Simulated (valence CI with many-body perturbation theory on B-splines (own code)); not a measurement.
Values are calculated unless marked as measured or tabulated.
## Hyperfine factors and g values of Fr55+

Method: configuration interaction combined with many-body perturbation theory (CI+MBPT): four valence electrons over a frozen Dirac-Fock core [Ar] 3d10, radial functions for each j: 11 s, 11 p, 10 d, 8 f, 5 g, 2 h, with the one-electron correlation potential Σ1 (screened to all orders), the two-electron term Σ2, the three-electron term Σ3, Breit, model QED; selected single and double excitations, second order for the rest, scaled by the run's own slope (own B-spline code, finite nucleus).

The last digits are not significant, and no measured levels were compared; by estimate large intervals hold to a few tenths of a per cent, small ones and those within an open d or f shell to about a per cent. Among the levels kept, up to 430 cm⁻¹ of a level comes from second order outside the variational space, and about a tenth of that is noise between levels of different J, which matters for small intervals.

A/g_I is the dipole constant over the nuclear g factor μ/I (μ in nuclear magnetons, uniformly magnetised nucleus), B/Q the quadrupole constant per barn. Both hold the static response of the core; the bare values leave it out. Large factors of s and p1/2 electrons are usually good to 5 to 10 %; those of open d and f shells near neutrality can be off by tens of per cent, and small factors of p3/2, d and f electrons come from cancelling terms and can be off by a factor of two or in sign, in half-filled shells by more. B is blank for J = 1/2, where it vanishes, and for nearly pure S terms. Energies count from the lowest level. Levels with J = 0 are left out.

Levels are named by their leading jj configuration (3d3/2^4 stands for four electrons in 3d with j = 3/2), which in mixed levels can hold well under half, so a name can repeat and another be missing. Letters in brackets count levels of one name in rising energy.

| Level | E (eV) | g | A/g_I (MHz) | A/g_I bare | B/Q (MHz/b) | B/Q bare |
| --- | --- | --- | --- | --- | --- | --- |
| (4s^2 4p1/2 4p3/2) J=1 | 224.19 | 1.494 | -188000 | -184000 | 118000 | 115000 |
| (4s^2 4p1/2 4p3/2) J=2 | 229.56 | 1.167 | 411000 | 400000 | 219000 | 213000 |
| (4s 4p1/2^2 4p3/2) J=2 | 355.89 | 1.529 | 1030000 | 999000 | 223000 | 217000 |
| (4s 4p1/2^2 4p3/2) J=1 | 374.25 | 1.098 | -789000 | -767000 | 138000 | 134000 |
| (4s^2 4p1/2 4d3/2) J=2 | 423.81 | 0.756 | 370000 | 362000 | 48400 | 47900 |
| (4s^2 4p1/2 4d3/2) J=1 | 447.74 | 0.846 | -286000 | -276000 | 22300 | 22100 |
| (4s^2 4p3/2^2) J=2 | 457.89 | 1.318 | 114000 | 110000 | 16100 | 15600 |
| (4s^2 4p1/2 4d5/2) J=2 | 483.63 | 1.291 | -167000 | -161000 | 29200 | 28900 |
| (4s^2 4p1/2 4d5/2) J=3 | 484.80 | 1.111 | 241000 | 235000 | 31900 | 31700 |
| (4s 4p1/2^2 4d3/2) J=1 | 557.03 | 0.450 | -880000 | -854000 | 21000 | 20800 |
| (4s 4p1/2^2 4d3/2) J=2 | 561.91 | 1.131 | 969000 | 943000 | 39800 | 39500 |
| (4s 4p1/2 4p3/2^2) J=2 [a] | 575.16 | 1.547 | 658000 | 639000 | 53100 | 51700 |
| (4s 4p1/2 4p3/2^2) J=3 | 586.44 | 1.320 | 913000 | 887000 | 8520 | 8400 |
| (4s 4p1/2 4p3/2^2) J=1 [a] | 603.24 | 1.296 | 1070000 | 1040000 | -169000 | -165000 |
| (4s 4p1/2 4p3/2^2) J=2 [b] | 605.18 | 1.084 | -6700 | -6860 | -25000 | -24500 |
| (4s 4p1/2 4p3/2^2) J=1 [b] | 607.02 | 1.347 | 348000 | 337000 | 122000 | 119000 |
| (4s 4p1/2^2 4d5/2) J=3 | 613.58 | 1.345 | 644000 | 628000 | 35600 | 35200 |
| (4s 4p1/2^2 4d5/2) J=2 | 623.68 | 1.031 | -579000 | -561000 | 23900 | 23800 |
| (4s^2 4p3/2 4d3/2) J=2 | 668.35 | 1.050 | 60800 | 59500 | -8920 | -8660 |
| (4s^2 4p3/2 4d3/2) J=3 | 670.61 | 1.088 | 92500 | 90500 | 256000 | 250000 |
| (4s^2 4p3/2 4d3/2) J=1 | 670.73 | 1.106 | 97700 | 95500 | -109000 | -106000 |
| (4s^2 4p1/2 4f5/2) J=3 | 699.54 | 0.819 | 220000 | 215000 | 15400 | 14000 |
| (4s^2 4p3/2 4d5/2) J=4 | 703.25 | 1.243 | 55900 | 54800 | 284000 | 277000 |
| (4s^2 4p1/2 4f5/2) J=2 | 707.22 | 0.876 | -212000 | -205000 | 5460 | 4530 |
| (4s^2 4p3/2 4d5/2) J=2 | 709.61 | 1.237 | 48200 | 47900 | -155000 | -150000 |
| (4s^2 4p1/2 4f7/2) J=3 | 718.63 | 1.196 | -143000 | -138000 | 5930 | 4260 |
| (4s^2 4p1/2 4f7/2) J=4 | 718.91 | 1.081 | 174000 | 170000 | 4900 | 3070 |
| (4s^2 4p3/2 4d5/2) J=3 | 725.41 | 1.202 | 60800 | 59600 | -3440 | -2840 |
| (4s^2 4p3/2 4d5/2) J=1 | 729.46 | 1.070 | -29200 | -25800 | 36500 | 35700 |
| (4p1/2^2 4p3/2^2) J=2 | 736.06 | 1.302 | 125000 | 122000 | 22900 | 22300 |
| (4s 4p1/2 4p3/2 4d3/2) J=1 [a] | 770.10 | 1.137 | 391000 | 380000 | -110000 | -108000 |
| (4s 4p1/2 4p3/2 4d3/2) J=2 [a] | 770.76 | 1.086 | 316000 | 307000 | -47800 | -46500 |
| (4s 4p1/2 4p3/2 4d3/2) J=3 [a] | 774.38 | 1.136 | 575000 | 559000 | 66600 | 65100 |
| (4s 4p1/2 4p3/2 4d3/2) J=4 | 784.91 | 1.166 | 690000 | 672000 | 213000 | 208000 |

The run behind this took 2.5 min of wall time on one thread of Arm Neoverse V1. The host was shared, so the time is rough.
